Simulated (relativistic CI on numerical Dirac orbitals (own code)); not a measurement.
Electric-dipole transitions in Rn⁴⁹⁺

Computed by Dirac-Coulomb-Breit CI, KLI orbitals optimised for each configuration, a model potential for QED, unscaled Slater integrals (own radial code, finite nucleus).

Configurations in the expansion (outside the closed core [Ar] 3d10): 4s2 4p6 4d, 4s2 4p6 4f, 4s2 4p5 4d2, 4s2 4p5 4d 4f, 4s 4p6 4d2, 4s 4p6 4d 4f, 4s2 4p6 5s, 4s2 4p6 5p, 4s2 4p6 5d, 4p6 4d2 4f, 4s2 4p5 4d 5s, 4s2 4p6 5f, 4s2 4p5 4d 5p, 4s 4p6 4f 5s, 4s2 4p6 5g, 4s2 4p5 4d 5d, 4s 4p6 4d 5s, 4p6 4d3, 4p5 4d4, 4p5 4d3 4f, 4p6 4d 4f2, 4p6 4f3, 4p5 4d2 4f2, 4p5 4d 4f3, 4p6 4f2 5s, 4s 4p6 4f2, 4s 4p5 4f3, 4s 4p6 4f 5p, 4s 4p5 4f2 5p, 4p6 4f2 5p. Double excitations out of closed p, d and f shells are left out; levels of such configurations are missing from the list, as are those of other unlisted configurations, and high levels can miss mixing partners. These lack a partner that the ground configuration has and come out too high: 4s2 4p5 4d 5s, 4s2 4p5 4d 5p, 4s2 4p5 4d 5d, 4s2 4p6 5d, 4s2 4p6 5f.

| λ vac (Å) | Lower | Upper | A (s⁻¹) | gf | Branching (%) |
| --- | --- | --- | --- | --- | --- |
| 9.5728 | 4s2 4p6 4d 2D_3/2 [1] | 4s2 4p5 4d 5d 2D°_3/2 [357] | 1.62e+13 | 8.90e-01 | 90.7 |
| 9.5768 | 4s2 4p6 4d 2D_5/2 [2] | 4s2 4p5 4d 5d 2P°_3/2 [390] | 2.06e+13 | 1.13e+00 | 92.1 |
| 9.5769 | 4s2 4p6 4d 2D_3/2 [1] | 4s2 4p5 4d 5d 2F°_5/2 [356] | 1.67e+13 | 1.37e+00 | 91.0 |
| 9.5787 | 4s2 4p6 4d 2D_5/2 [2] | 4s2 4p5 4d 5d 2F°_7/2 [389] | 1.38e+13 | 1.51e+00 | 89.2 |
| 9.6125 | 4s2 4p6 4d 2D_5/2 [2] | 4s2 4p5 4d 5d 2D°_5/2 [383] | 1.16e+13 | 9.66e-01 | 88.2 |
| 10.359 | 4s2 4p6 4d 2D_3/2 [1] | 4s2 4p6 5f 2F°_5/2 [296] | 1.89e+13 | 1.82e+00 | 91.8 |
| 10.688 | 4s2 4p6 4d 2D_5/2 [2] | 4s2 4p6 5f 2F°_7/2 [297] | 2.23e+13 | 3.06e+00 | 98.9 |
| 12.085 | 4s2 4p6 4d 2D_5/2 [2] | 4s2 4p5 4d 5s 2D°_5/2 [233] | 7.23e+12 | 9.49e-01 | 99.8 |
| 12.133 | 4s2 4p6 4d 2D_3/2 [1] | 4s2 4p5 4d 5s 2D°_3/2 [227] | 8.80e+12 | 7.77e-01 | 99.2 |
| 12.140 | 4s2 4p6 4d 2D_3/2 [1] | 4s2 4p5 4d 5s 2F°_5/2 [226] | 6.98e+12 | 9.25e-01 | 99.8 |
| 12.198 | 4s2 4p6 4d 2D_5/2 [2] | 4s2 4p5 4d 5s 2F°_7/2 [229] | 7.10e+12 | 1.27e+00 | 99.8 |
| 12.386 | 4s2 4p5 4d2 2F°_7/2 [24] | 4s2 4p6 5g 2G_9/2 [345] | 1.40e+13 | 3.22e+00 | 32.7 |
| 12.656 | 4s2 4p6 4f 2F°_5/2 [29] | 4s2 4p6 5g 2G_7/2 [344] | 2.51e+13 | 4.82e+00 | 58.2 |
| 12.800 | 4s2 4p6 4f 2F°_7/2 [31] | 4s2 4p6 5g 2G_9/2 [345] | 1.74e+13 | 4.27e+00 | 40.6 |
| 28.156 | 4s2 4p6 4d 2D_3/2 [1] | 4s2 4p5 4d2 2D°_3/2 [36] | 8.47e+12 | 4.03e+00 | 99.7 |
| 28.435 | 4s2 4p6 4d 2D_5/2 [2] | 4s2 4p5 4d2 2P°_3/2 [45] | 5.51e+12 | 2.67e+00 | 99.9 |
| 28.589 | 4s2 4p6 4d 2D_5/2 [2] | 4s2 4p5 4d2 2F°_7/2 [44] | 5.32e+12 | 5.21e+00 | 100.0 |
| 28.620 | 4s2 4p6 4d 2D_3/2 [1] | 4s2 4p5 4d2 2P°_1/2 [35] | 4.15e+12 | 1.02e+00 | 100.0 |
| 28.680 | 4s2 4p6 4d 2D_5/2 [2] | 4s2 4p5 4d2 2D°_5/2 [43] | 6.09e+12 | 4.51e+00 | 100.0 |
| 30.221 | 4s2 4p6 4d 2D_3/2 [1] | 4s2 4p5 4d2 4G°_5/2 [34] | 1.76e+12 | 1.45e+00 | 99.9 |
| 33.853 | 4s2 4p5 4d2 4F°_5/2 [5] | 4s 4p6 4d2 4F_5/2 [122] | 1.17e+12 | 1.20e+00 | 26.9 |
| 33.885 | 4s2 4p5 4d2 4D°_3/2 [3] | 4s 4p6 4d2 4F_3/2 [118] | 1.58e+12 | 1.09e+00 | 34.7 |
| 34.014 | 4s2 4p5 4d2 2G°_7/2 [6] | 4s 4p6 4d2 4F_5/2 [122] | 2.03e+12 | 2.11e+00 | 46.7 |
| 34.109 | 4s2 4p5 4d2 4F°_7/2 [10] | 4s 4p6 4d2 4F_5/2 [128] | 1.80e+12 | 1.88e+00 | 38.4 |
| 34.112 | 4s2 4p5 4d2 2H°_11/2 [13] | 4s 4p6 4d2 2G_9/2 [130] | 2.02e+12 | 3.53e+00 | 48.1 |
| 34.218 | 4s2 4p5 4d2 2P°_3/2 [7] | 4s 4p6 4d2 4P_1/2 [125] | 3.97e+12 | 1.39e+00 | 84.3 |
| 34.258 | 4s2 4p5 4d2 4G°_9/2 [9] | 4s 4p6 4d2 4F_7/2 [127] | 2.07e+12 | 2.91e+00 | 46.1 |
| 34.431 | 4s2 4p5 4d2 4G°_11/2 [23] | 4s 4p6 4d2 4F_9/2 [135] | 2.00e+12 | 3.55e+00 | 51.0 |
| 40.935 | 4s2 4p6 4d 2D_3/2 [1] | 4s2 4p6 4f 2F°_5/2 [29] | 2.65e+12 | 3.99e+00 | 99.6 |
| 41.944 | 4s2 4p5 4d2 4F°_5/2 [5] | 4s2 4p5 4d 4f 2G_7/2 [62] | 8.98e+11 | 1.89e+00 | 70.3 |
| 42.086 | 4s2 4p5 4d2 2G°_7/2 [6] | 4s2 4p5 4d 4f 2G_9/2 [64] | 6.25e+11 | 1.66e+00 | 69.9 |
| 42.554 | 4s2 4p5 4d2 4D°_3/2 [3] | 4s2 4p5 4d 4f 4F_5/2 [54] | 8.73e+11 | 1.42e+00 | 88.7 |
| 42.570 | 4s2 4p5 4d2 2G°_7/2 [6] | 4s2 4p5 4d 4f 4G_9/2 [58] | 6.91e+11 | 1.88e+00 | 77.1 |
| 42.842 | 4s2 4p5 4d2 2G°_9/2 [19] | 4s2 4p5 4d 4f 4G_11/2 [104] | 1.01e+12 | 3.32e+00 | 80.7 |
| 42.897 | 4s2 4p5 4d2 2H°_11/2 [13] | 4s2 4p5 4d 4f 4H_13/2 [93] | 1.15e+12 | 4.42e+00 | 92.2 |
| 42.995 | 4s2 4p5 4d2 4G°_9/2 [9] | 4s2 4p5 4d 4f 2H_11/2 [85] | 7.21e+11 | 2.40e+00 | 83.4 |
| 44.422 | 4s2 4p6 4d 2D_3/2 [1] | 4s2 4p5 4d2 2P°_1/2 [22] | 1.80e+12 | 1.07e+00 | 100.0 |
| 44.621 | 4s2 4p6 4d 2D_5/2 [2] | 4s2 4p5 4d2 2D°_5/2 [33] | 2.00e+12 | 3.59e+00 | 100.0 |
| 44.989 | 4s2 4p6 4d 2D_5/2 [2] | 4s2 4p5 4d2 2P°_3/2 [32] | 1.51e+12 | 1.84e+00 | 99.9 |
| 45.368 | 4s2 4p6 4d 2D_5/2 [2] | 4s2 4p6 4f 2F°_7/2 [31] | 1.37e+12 | 3.39e+00 | 100.0 |
| 45.747 | 4s2 4p5 4d2 4F°_9/2 [26] | 4s2 4p5 4d 4f 2H_11/2 [114] | 1.04e+12 | 3.92e+00 | 68.0 |
| 45.838 | 4s2 4p6 4d 2D_3/2 [1] | 4s2 4p5 4d2 2D°_3/2 [21] | 1.32e+12 | 1.67e+00 | 99.8 |
| 46.082 | 4s2 4p5 4d2 4G°_11/2 [23] | 4s2 4p5 4d 4f 2I_13/2 [109] | 1.12e+12 | 5.00e+00 | 81.3 |
| 47.865 | 4s2 4p6 4f 2F°_5/2 [29] | 4s2 4p5 4d 4f 2G_7/2 [117] | 1.69e+12 | 4.65e+00 | 92.7 |
| 48.358 | 4s2 4p6 4f 2F°_7/2 [31] | 4s2 4p5 4d 4f 2G_9/2 [123] | 1.67e+12 | 5.84e+00 | 91.8 |

Terms are leading LS components. Brackets give the number of a level in order of energy, since labels repeat. The list gives strong lines, with weight on those to low levels, without lines whose two gauges differ by over a factor of 2.5, among the lowest 400 of 8280 levels, so that lines to higher ones, which can be the strongest, are missing. Levels whose partners in the same complex of configurations lie outside the list can be far off, and so can their lines. Rates are taken at the computed energies, electric ones in the length gauge.

At this charge energies of transitions that change n are usually good to better than 1 %, and those within a shell (Δn = 0) to a few per cent.

LS names give the leading component of a level, which can be under half, so a name can repeat, a term be missing and a line seem to break the LS rules.

The calculation behind this needed 12 s (wall time) on one thread of Intel Xeon 6975P-C (Granite Rapids). The host was shared with other jobs.
